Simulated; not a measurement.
Geometry (Å), basis def2-TZVPD:
```xyz
4

Ga     0.00000     0.00000     0.00000
F     -1.47532    -0.91057     0.00813
F      0.01675     1.61779    -0.62309
F      1.45857    -0.70723     0.61496
```

Output of a run of the program:

```
Functional definition: wB97X
integrals: 0.13 GiB planned
1001 factors; their error is unknown
integrals: 0.16 GiB planned
252 factors; integrals over basis functions are off by at most 2.8e-5 eV
mean field: 0.98 GiB planned
mean field evaluation 1: about -60529.4447 eV, gradient 6.3e1 eV
mean field evaluation 2: about -60526.4606 eV, gradient 8.6e1 eV
mean field evaluation 4: about -60535.0198 eV, gradient 1.5e0 eV
mean field evaluation 8: about -60535.1368 eV, gradient 2.5e-2 eV
mean field evaluation 16: about -60535.1368 eV, gradient 1.2e-5 eV
mean field -60535.13680202 eV, -2224.6252452849 hartree, gradient 1.2e-5 eV, S^2 0.000000; 0 other end points of the search recorded, 0 dependent functions left out
reference -60535.13675330 eV, -2224.6252434943 hartree; 29, 29 occupied and 145, 145 virtual orbitals, 1001 factors
Total energy: -60535.13675330 eV, -2224.6252434943 hartree
```

Question: Write an input that produces this run.

Answer: One answer among several that fit: 
Input:
```yaml
crystal:
  periodic: [false, false, false]
  atoms:
    - {symbol: Ga, position_ang: [-0.00000000, -0.00000000, 0.00000000]}
    - {symbol: F, position_ang: [-1.47532135, -0.91056668, 0.00813003]}
    - {symbol: F, position_ang: [0.01674986, 1.61779287, -0.62308629]}
    - {symbol: F, position_ang: [1.45857148, -0.70722619, 0.61495626]}
basis:
  gaussian:
    orbitals: def2-TZVPD
hamiltonian:
  xc: {name: wB97X}
```
